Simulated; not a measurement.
def2 core potentials replace the inner electrons of Sn.

Species: drum (HSn)5(methylSn)O6(HCO2)6 (charge 0, multiplicity 1).

Computed with PBE-D3(BJ)/def2-SVP. No frequencies were computed at this level.

Input:
```yaml
crystal:
  periodic: [false, false, false]
  atoms:
    - { symbol: Sn, position_ang: [2.0693, 0.0, 0.8163] }
    - { symbol: O, position_ang: [0.6958, 1.5978, 0.8163] }
    - { symbol: Sn, position_ang: [-1.3747, 1.9884, 0.8163] }
    - { symbol: O, position_ang: [-2.0717, 0.0, 0.8163] }
    - { symbol: Sn, position_ang: [-1.3747, -1.9884, 0.8163] }
    - { symbol: O, position_ang: [0.6958, -1.5978, 0.8163] }
    - { symbol: O, position_ang: [1.6183, 0.0, -1.2837] }
    - { symbol: Sn, position_ang: [0.9213, 1.9884, -1.2837] }
    - { symbol: O, position_ang: [-1.1492, 1.5978, -1.2837] }
    - { symbol: Sn, position_ang: [-2.5227, 0.0, -1.2837] }
    - { symbol: O, position_ang: [-1.1492, -1.5978, -1.2837] }
    - { symbol: Sn, position_ang: [0.9213, -1.9884, -1.2837] }
    - { symbol: O, position_ang: [3.776, 1.3567, 0.5222] }
    - { symbol: O, position_ang: [2.9496, 2.7881, -0.9896] }
    - { symbol: C, position_ang: [3.8651, 2.3624, -0.2337] }
    - { symbol: H, position_ang: [4.8004, 2.9024, -0.2337] }
    - { symbol: O, position_ang: [0.5997, 4.1448, -0.9896] }
    - { symbol: O, position_ang: [-1.0532, 4.1448, 0.5222] }
    - { symbol: C, position_ang: [-0.2267, 4.7248, -0.2337] }
    - { symbol: H, position_ang: [-0.2267, 5.8048, -0.2337] }
    - { symbol: O, position_ang: [-3.403, 2.7881, 0.5222] }
    - { symbol: O, position_ang: [-4.2295, 1.3567, -0.9896] }
    - { symbol: C, position_ang: [-4.3185, 2.3624, -0.2337] }
    - { symbol: H, position_ang: [-5.2538, 2.9024, -0.2337] }
    - { symbol: O, position_ang: [-4.2295, -1.3567, -0.9896] }
    - { symbol: O, position_ang: [-3.403, -2.7881, 0.5222] }
    - { symbol: C, position_ang: [-4.3185, -2.3624, -0.2337] }
    - { symbol: H, position_ang: [-5.2538, -2.9024, -0.2337] }
    - { symbol: O, position_ang: [-1.0532, -4.1448, 0.5222] }
    - { symbol: O, position_ang: [0.5997, -4.1448, -0.9896] }
    - { symbol: C, position_ang: [-0.2267, -4.7248, -0.2337] }
    - { symbol: H, position_ang: [-0.2267, -5.8048, -0.2337] }
    - { symbol: O, position_ang: [2.9496, -2.7881, -0.9896] }
    - { symbol: O, position_ang: [3.776, -1.3567, 0.5222] }
    - { symbol: C, position_ang: [3.8651, -2.3624, -0.2337] }
    - { symbol: H, position_ang: [4.8004, -2.9024, -0.2337] }
    - { symbol: H, position_ang: [-1.7256, 2.5961, 2.3757] }
    - { symbol: H, position_ang: [-1.7256, -2.5961, 2.3757] }
    - { symbol: H, position_ang: [1.2721, 2.5961, -2.8431] }
    - { symbol: H, position_ang: [-3.2244, 0.0, -2.8431] }
    - { symbol: H, position_ang: [1.2721, -2.5961, -2.8431] }
    - { symbol: C, position_ang: [2.9516, 0.0, 2.777] }
    - { symbol: H, position_ang: [2.8095, -0.9641, 3.2748] }
    - { symbol: H, position_ang: [2.5048, 0.7712, 3.4119] }
    - { symbol: H, position_ang: [4.0275, 0.1929, 2.7266] }
basis:
  gaussian: { orbitals: def2-svp }
hamiltonian:
  xc: pbe
  dispersion: d3bj
relax:
  max_steps: 150
  f_tol: 0.02
scf:
  lower_state_search: "off"
```

Output:

```
[...]
reference -79255.86175929 eV, -2912.5991981012 hartree; 166, 166 occupied and 410, 410 virtual orbitals, 6238 factors
relax step   9: F+E_penalty+E_count = -79258.14619948 eV  Δ(F+E_penalty+E_count) = -1.656e-3 eV  max|allowed force component| = 2.760e-2 eV/Å  Δτ_max = 0.0223 Å  (23 SCF iters, accepted)
these checks for a lower state are left out or cut short: stability, starts, cluster_reference, orbital_swaps, neighbouring_geometries, increment
6238 factors; their error is unknown
mean field evaluation 96: about -79255.8620 eV, gradient 9.0e-4 eV
mean field -79255.86196142 eV, -2912.5992055295 hartree, gradient 2.1e-6 eV, S^2 0.000000; 0 other end points of the search recorded, 0 dependent functions left out
reference -79255.86205141 eV, -2912.5992088365 hartree; 166, 166 occupied and 410, 410 virtual orbitals, 6238 factors
relax step  10: F+E_penalty+E_count = -79258.14635956 eV  Δ(F+E_penalty+E_count) = -1.601e-4 eV  max|allowed force component| = 1.017e-2 eV/Å  Δτ_max = 0.0208 Å  (24 SCF iters, accepted)
these checks for a lower state are left out or cut short: stability, starts, cluster_reference, orbital_swaps, neighbouring_geometries, increment
6238 factors; their error is unknown
mean field -79255.86196466 eV, -2912.5992056486 hartree, gradient 2.4e-6 eV, S^2 0.000000; 0 other end points of the search recorded, 0 dependent functions left out
reference -79255.86205464 eV, -2912.5992089551 hartree; 166, 166 occupied and 410, 410 virtual orbitals, 6238 factors
relax step  11: F+E_penalty+E_count = -79258.14643553 eV  Δ(F+E_penalty+E_count) = -7.597e-5 eV  max|allowed force component| = 1.765e-2 eV/Å  Δτ_max = 0.0235 Å  (16 SCF iters, accepted)
these checks for a lower state are left out or cut short: stability, starts, cluster_reference, orbital_swaps, neighbouring_geometries, increment
6238 factors; their error is unknown
mean field -79255.86197087 eV, -2912.5992058766 hartree, gradient 2.0e-6 eV, S^2 0.000000; 0 other end points of the search recorded, 0 dependent functions left out
reference -79255.86206082 eV, -2912.5992091822 hartree; 166, 166 occupied and 410, 410 virtual orbitals, 6238 factors
relax step  12: F+E_penalty+E_count = -79258.14650454 eV  Δ(F+E_penalty+E_count) = -6.902e-5 eV  max|allowed force component| = 3.227e-2 eV/Å  Δτ_max = 0.0428 Å  (22 SCF iters, accepted)
these checks for a lower state are left out or cut short: stability, starts, cluster_reference, orbital_swaps, neighbouring_geometries, increment
6238 factors; their error is unknown
mean field -79255.86198788 eV, -2912.5992065019 hartree, gradient 2.1e-6 eV, S^2 0.000000; 0 other end points of the search recorded, 0 dependent functions left out
reference -79255.86207783 eV, -2912.5992098075 hartree; 166, 166 occupied and 410, 410 virtual orbitals, 6238 factors
relax step  13: F+E_penalty+E_count = -79258.14658495 eV  Δ(F+E_penalty+E_count) = -8.041e-5 eV  max|allowed force component| = 2.490e-2 eV/Å  Δτ_max = 0.0067 Å  (16 SCF iters, accepted)
these checks for a lower state are left out or cut short: stability, starts, cluster_reference, orbital_swaps, neighbouring_geometries, increment
6238 factors; their error is unknown
mean field -79255.86208432 eV, -2912.5992100460 hartree, gradient 2.1e-6 eV, S^2 0.000000; 0 other end points of the search recorded, 0 dependent functions left out
reference -79255.86217427 eV, -2912.5992133516 hartree; 166, 166 occupied and 410, 410 virtual orbitals, 6238 factors
relax step  14: F+E_penalty+E_count = -79258.14680895 eV  Δ(F+E_penalty+E_count) = -2.240e-4 eV  max|allowed force component| = 3.560e-2 eV/Å  Δτ_max = 0.0530 Å  (22 SCF iters, accepted)
these checks for a lower state are left out or cut short: stability, starts, cluster_reference, orbital_swaps, neighbouring_geometries, increment
6238 factors; their error is unknown
mean field evaluation 128: about -79255.8607 eV, gradient 1.2e-4 eV
mean field -79255.86066915 eV, -2912.5991580395 hartree, gradient 2.1e-6 eV, S^2 0.000000; 0 other end points of the search recorded, 0 dependent functions left out
reference -79255.86075912 eV, -2912.5991613459 hartree; 166, 166 occupied and 410, 410 virtual orbitals, 6238 factors
relax step  15: F+E_penalty+E_count = -79258.14543374 eV  Δ(F+E_penalty+E_count) = +1.375e-3 eV  max|allowed force component| = 1.176e-1 eV/Å  Δτ_max = 0.0651 Å  (21 SCF iters, rejected (line search))
these checks for a lower state are left out or cut short: stability, starts, cluster_reference, orbital_swaps, neighbouring_geometries, increment
6238 factors; their error is unknown
mean field -79255.86222250 eV, -2912.5992151240 hartree, gradient 2.1e-6 eV, S^2 0.000000; 0 other end points of the search recorded, 0 dependent functions left out
reference -79255.86231246 eV, -2912.5992184300 hartree; 166, 166 occupied and 410, 410 virtual orbitals, 6238 factors
relax step  16: F+E_penalty+E_count = -79258.14698894 eV  Δ(F+E_penalty+E_count) = -1.800e-4 eV  max|allowed force component| = 3.173e-2 eV/Å  Δτ_max = 0.0318 Å  (22 SCF iters, accepted)
these checks for a lower state are left out or cut short: stability, starts, cluster_reference, orbital_swaps, neighbouring_geometries, increment
6238 factors; their error is unknown
mean field -79255.86254647 eV, -2912.5992270298 hartree, gradient 2.1e-6 eV, S^2 0.000000; 0 other end points of the search recorded, 0 dependent functions left out
reference -79255.86263646 eV, -2912.5992303367 hartree; 166, 166 occupied and 410, 410 virtual orbitals, 6238 factors
relax step  17: F+E_penalty+E_count = -79258.14712979 eV  Δ(F+E_penalty+E_count) = -1.409e-4 eV  max|allowed force component| = 4.286e-2 eV/Å  Δτ_max = 0.0375 Å  (22 SCF iters, accepted)
these checks for a lower state are left out or cut short: stability, starts, cluster_reference, orbital_swaps, neighbouring_geometries, increment
6238 factors; their error is unknown
mean field -79255.86266308 eV, -2912.5992313151 hartree, gradient 2.0e-6 eV, S^2 0.000000; 0 other end points of the search recorded, 0 dependent functions left out
reference -79255.86275308 eV, -2912.5992346224 hartree; 166, 166 occupied and 410, 410 virtual orbitals, 6238 factors
relax step  18: F+E_penalty+E_count = -79258.14724566 eV  Δ(F+E_penalty+E_count) = -1.159e-4 eV  max|allowed force component| = 3.910e-2 eV/Å  Δτ_max = 0.0244 Å  (23 SCF iters, accepted)
these checks for a lower state are left out or cut short: stability, starts, cluster_reference, orbital_swaps, neighbouring_geometries, increment
6238 factors; their error is unknown
mean field -79255.86257309 eV, -2912.5992280079 hartree, gradient 2.2e-6 eV, S^2 0.000000; 0 other end points of the search recorded, 0 dependent functions left out
reference -79255.86266312 eV, -2912.5992313166 hartree; 166, 166 occupied and 410, 410 virtual orbitals, 6238 factors
relax step  19: F+E_penalty+E_count = -79258.14732395 eV  Δ(F+E_penalty+E_count) = -7.829e-5 eV  max|allowed force component| = 7.157e-2 eV/Å  Δτ_max = 0.0583 Å  (22 SCF iters, accepted)
these checks for a lower state are left out or cut short: stability, starts, cluster_reference, orbital_swaps, neighbouring_geometries, increment
6238 factors; their error is unknown
mean field evaluation 160: about -79256.0445 eV, gradient 3.4e-1 eV
mean field -79255.86276042 eV, -2912.5992348921 hartree, gradient 1.4e-6 eV, S^2 0.000000; 0 other end points of the search recorded, 0 dependent functions left out
reference -79255.86285046 eV, -2912.5992382009 hartree; 166, 166 occupied and 410, 410 virtual orbitals, 6238 factors
relax step  20: F+E_penalty+E_count = -79258.14753417 eV  Δ(F+E_penalty+E_count) = -2.102e-4 eV  max|allowed force component| = 4.365e-2 eV/Å  Δτ_max = 0.0023 Å  (16 SCF iters, accepted)
these checks for a lower state are left out or cut short: stability, starts, cluster_reference, orbital_swaps, neighbouring_geometries, increment
6238 factors; their error is unknown
mean field -79255.86271761 eV, -2912.5992333188 hartree, gradient 2.0e-6 eV, S^2 0.000000; 0 other end points of the search recorded, 0 dependent functions left out
reference -79255.86280766 eV, -2912.5992366282 hartree; 166, 166 occupied and 410, 410 virtual orbitals, 6238 factors
relax step  21: F+E_penalty+E_count = -79258.14771906 eV  Δ(F+E_penalty+E_count) = -1.849e-4 eV  max|allowed force component| = 1.060e-2 eV/Å  Δτ_max = 0.0197 Å  (16 SCF iters, accepted)
these checks for a lower state are left out or cut short: stability, starts, cluster_reference, orbital_swaps, neighbouring_geometries, increment
6238 factors; their error is unknown
mean field -79255.86269898 eV, -2912.5992326342 hartree, gradient 1.9e-6 eV, S^2 0.000000; 0 other end points of the search recorded, 0 dependent functions left out
reference -79255.86278908 eV, -2912.5992359455 hartree; 166, 166 occupied and 410, 410 virtual orbitals, 6238 factors
relax step  22: F+E_penalty+E_count = -79258.14785370 eV  Δ(F+E_penalty+E_count) = -1.346e-4 eV  max|allowed force component| = 1.917e-2 eV/Å  Δτ_max = 0.0374 Å  (22 SCF iters, accepted)
Total energy: -79258.14794381 eV, -2912.6832138327 hartree
Atom 0 at     2.103289    -0.001551     0.891505 Å, force    -0.002160     0.000983    -0.010297 eV/Å
Atom 1 at     0.827372     1.697589     0.651199 Å, force     0.001007     0.001450    -0.000938 eV/Å
Atom 2 at    -1.259174     1.951563     0.963583 Å, force     0.000113    -0.001150    -0.000730 eV/Å
Atom 3 at    -2.091350     0.004327     0.732187 Å, force    -0.000345    -0.000630     0.000947 eV/Å
Atom 4 at    -1.266566    -1.945904     0.966362 Å, force    -0.001622     0.000277    -0.000520 eV/Å
Atom 5 at     0.820015    -1.696895     0.654456 Å, force     0.001616    -0.001051    -0.001154 eV/Å
Atom 6 at     1.751658    -0.002879    -1.220313 Å, force    -0.000659    -0.000704    -0.002430 eV/Å
Atom 7 at     0.925150     1.943773    -1.466871 Å, force    -0.000785    -0.001002     0.002168 eV/Å
Atom 8 at    -1.169366     1.688648    -1.158259 Å, force    -0.000425    -0.000844    -0.000862 eV/Å
Atom 9 at    -2.450624     0.003361    -1.378553 Å, force     0.002270     0.000987     0.001003 eV/Å
Atom 10 at    -1.175442    -1.685717    -1.156301 Å, force     0.000186     0.000041    -0.000514 eV/Å
Atom 11 at     0.918702    -1.947489    -1.462762 Å, force    -0.000164     0.000592     0.000883 eV/Å
Atom 12 at     3.778250     1.412123     0.511875 Å, force    -0.000395     0.000165    -0.005611 eV/Å
Atom 13 at     2.990570     2.693628    -1.209071 Å, force    -0.000716     0.000314    -0.004784 eV/Å
Atom 14 at     3.856695     2.322398    -0.363357 Å, force     0.000034    -0.000223     0.012247 eV/Å
Atom 15 at     4.827711     2.880611    -0.394901 Å, force     0.000451    -0.001032    -0.002591 eV/Å
Atom 16 at     0.547753     4.103267    -1.145373 Å, force    -0.000039     0.001546     0.000668 eV/Å
Atom 17 at    -0.891970     4.108407     0.630743 Å, force     0.000078     0.000701     0.000614 eV/Å
Atom 18 at    -0.172283     4.649477    -0.259542 Å, force    -0.000670    -0.001787    -0.002213 eV/Å
Atom 19 at    -0.173971     5.769741    -0.263361 Å, force     0.000901     0.000319     0.000124 eV/Å
Atom 20 at    -3.325929     2.698628     0.707555 Å, force    -0.001760    -0.000636    -0.000532 eV/Å
Atom 21 at    -4.117590     1.413550    -1.009068 Å, force    -0.002160    -0.001001    -0.001106 eV/Å
Atom 22 at    -4.192999     2.327472    -0.137030 Å, force     0.004251     0.003244     0.002118 eV/Å
Atom 23 at    -5.162818     2.887341    -0.108077 Å, force    -0.000959    -0.001000    -0.000503 eV/Å
Atom 24 at    -4.122772    -1.400206    -1.009517 Å, force    -0.001706     0.002285    -0.000728 eV/Å
Atom 25 at    -3.336001    -2.686742     0.708167 Å, force    -0.002515     0.001570    -0.000574 eV/Å
Atom 26 at    -4.201338    -2.313698    -0.137163 Å, force     0.004916    -0.005556     0.000577 eV/Å
Atom 27 at    -5.172628    -2.871091    -0.109309 Å, force    -0.001159     0.001540     0.000605 eV/Å
Atom 28 at    -0.905969    -4.104661     0.634410 Å, force     0.001195     0.000448     0.001866 eV/Å
Atom 29 at     0.535326    -4.105439    -1.140312 Å, force     0.001194    -0.000150     0.002122 eV/Å
Atom 30 at    -0.187344    -4.648710    -0.254685 Å, force    -0.004300    -0.000440    -0.006113 eV/Å
Atom 31 at    -0.192965    -5.768986    -0.258371 Å, force     0.001706    -0.000132     0.001656 eV/Å
Atom 32 at     2.981780    -2.702328    -1.200156 Å, force     0.000557     0.000818    -0.002831 eV/Å
Atom 33 at     3.774382    -1.418288     0.516988 Å, force    -0.000150     0.001557    -0.003773 eV/Å
Atom 34 at     3.849177    -2.331502    -0.355436 Å, force    -0.001663    -0.002607     0.008598 eV/Å
Atom 35 at     4.818133    -2.893386    -0.385224 Å, force     0.000681     0.001148    -0.002434 eV/Å
Atom 36 at    -1.314715     2.129750     2.672781 Å, force     0.000556    -0.000155    -0.000169 eV/Å
Atom 37 at    -1.326251    -2.125424     2.674837 Å, force     0.000156     0.000243    -0.000039 eV/Å
Atom 38 at     0.983335     2.118875    -3.174699 Å, force    -0.000154     0.000100    -0.000169 eV/Å
Atom 39 at    -2.713476     0.003722    -3.076195 Å, force    -0.000307     0.000096    -0.000246 eV/Å
Atom 40 at     0.978337    -2.125224    -3.170272 Å, force    -0.000194    -0.000097    -0.000379 eV/Å
Atom 41 at     2.379200    -0.009836     3.016427 Å, force     0.002390     0.004209     0.019172 eV/Å
Atom 42 at     2.416764    -1.059935     3.357570 Å, force     0.002535     0.009658     0.000216 eV/Å
Atom 43 at     1.530632     0.526788     3.480189 Å, force     0.009834    -0.007876    -0.003692 eV/Å
Atom 44 at     3.329712     0.510853     3.232544 Å, force    -0.011621    -0.006216     0.000351 eV/Å
Dipole moment:     0.109889     0.000815     0.199047 e Å
Checks for a lower state left out: stability, starts, cluster_reference, orbital_swaps, neighbouring_geometries, increment
```

Cost: roughly 40 core-minutes.
